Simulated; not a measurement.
Abridged output of a molecular run:

```
Functional definition: HF
2246 factors; integrals over basis functions are off by at most 1.0e-3 eV
mean field evaluation 1: about -76987.9041 eV, gradient 4.4e1 eV
mean field evaluation 2: about -76988.2127 eV, gradient 4.4e1 eV
mean field evaluation 4: about -76993.0686 eV, gradient 5.3e0 eV
mean field evaluation 8: about -76993.1524 eV, gradient 3.2e-1 eV
mean field -76993.15283909 eV, -2829.4461790032 hartree, gradient 1.6e-6 eV, S^2 0.000000; 0 other end points of the search recorded, 0 dependent functions left out
15 core orbitals not correlated: weight in the atoms' cores, before any rotation towards them, 1.000 or more for the frozen orbitals, at most 0.000 for the correlated occupied ones
reference -76993.15283909 eV, -2829.4461790032 hartree; 26, 26 occupied and 333, 333 virtual orbitals, 2246 factors
second order -35.74346660 eV of doubles, -0.00000000 eV of singles
cycle   1  -36.26812896 eV  change   -5.2e-1 eV  update   1.2e-1
cycle   2  -37.08491685 eV  change   -8.2e-1 eV  update   3.4e-2
cycle   3  -37.25078630 eV  change   -1.7e-1 eV  update   1.8e-2
cycle   4  -37.23532824 eV  change    1.5e-2 eV  update   4.5e-3
cycle   5  -37.23452341 eV  change    8.0e-4 eV  update   2.2e-3
cycle   6  -37.23542860 eV  change   -9.1e-4 eV  update   6.8e-4
cycle   7  -37.23499537 eV  change    4.3e-4 eV  update   2.6e-4
cycle   8  -37.23494632 eV  change    4.9e-5 eV  update   7.4e-5
cycle   9  -37.23498179 eV  change   -3.5e-5 eV  update   2.7e-5
perturbative correction -1.45132290 eV, -0.0533351329 hartree
Total energy: -77031.83914378 eV, -2830.8678744780 hartree
```

Its atoms:

Z-matrix (Å, degrees):
```
C
O 1 1.413
H 1 1.092 2 112.3
H 1 1.092 2 109.5 3 121.5
H 1 1.090 2 107.8 3 -120.3
B 2 1.340 1 125.0 3 -25.5
C 6 1.574 2 126.3 1 -0.5
Br 6 1.945 2 113.5 1 -177.1
C 7 1.524 6 115.2 2 151.3
C 7 1.536 6 107.9 2 -84.5
H 7 1.098 6 107.7 2 31.1
H 9 1.092 7 111.0 6 62.2
H 9 1.092 7 111.9 6 -57.7
H 9 1.094 7 110.5 6 -178.1
H 10 1.094 7 110.4 6 177.3
H 10 1.093 7 112.4 6 57.0
H 10 1.093 7 110.7 6 -63.5
```

Task: Which basis set was used?
A. def2-TZVPP
B. def2-TZVPPD
C. cc-pV(Q+d)Z
D. cc-pV(D+d)Z

Result: A. It gives 374 functions.

Task: Write the keys of the input that set method, charge and spin (a neutral closed shell needs none for the last two).

Result: 
```yaml
correlation: {method: ccsd_t}
```

Wall-clock time of a run on this molecule (17 atoms): CCSD(T)/def2-TZVPP single point, 33 s. It ran on one NVIDIA H100 GPU, with 2 threads (processor not recorded). The GPU was shared with other jobs. The program was a development build.
